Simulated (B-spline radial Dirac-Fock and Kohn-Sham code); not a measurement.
## Radiative decay of the M4 hole in Np

System: atomic neptunium in the configuration 1s2 2s2 2p6 3s2 3p6 3d10 4s2 4p6 4d10 4f14 5s2 5p6 5d10 5f4 6s2 6p6 6d1 7s2.

Input file task.json (cfg lists n, l and occupation; rrms is the nuclear radius in fm):

```json
{"items": [{
  "Z": 93,
  "q": 0,
  "cfg": [[1, 0, 2], [2, 0, 2], [2, 1, 6], [3, 0, 2], [3, 1, 6], [3, 2, 10], [4, 0, 2], [4, 1, 6], [4, 2, 10], [4, 3, 14], [5, 0, 2], [5, 1, 6], [5, 2, 10], [5, 3, 4], [6, 0, 2], [6, 1, 6], [6, 2, 1], [7, 0, 2]],
  "A": 237,
  "rrms": 5.7436,
  "do": ["binding", "quiet", "decay"],
  "holes": ["K", "L1", "L2", "L3", "M1", "M2", "M3", "M4", "M5", "N1", "N2", "N3", "N4", "N5", "N6", "N7"]
}]}
```

Run with: `python xray_run.py task.json out`

Level of theory: a relativistic independent-particle model: LDA orbitals of the hole state, radiative multipoles to third order, Auger rates from the Coulomb interaction with a continuum orbital, Dirac-Fock energies; a B-spline atomic structure program.

```
 line  multipole  energy (eV)  width (meV)  share (%)
M4-N2         E1       2514.3         7.61       3.93
M4-N3         E1       2760.3        0.662      0.342
M4-N6         E1       3436.5          178       92.1
M4-O2         E1       3577.6         1.78      0.917
M4-O3         E1       3635.7        0.156     0.0804
M4-P2         E1       3822.7        0.315      0.163
M4-O6         E1       3850.6         4.75       2.45
```

The listed lines hold 100.0 % of the radiative rate. The radiative width is 0.194 eV in the length form and 0.195 eV in the velocity form; the two differ because the transition energies are not eigenvalue differences of the potential that gave the orbitals.

Values without a named source are computed, but for edge energies of neutral atoms, which are taken from tables.
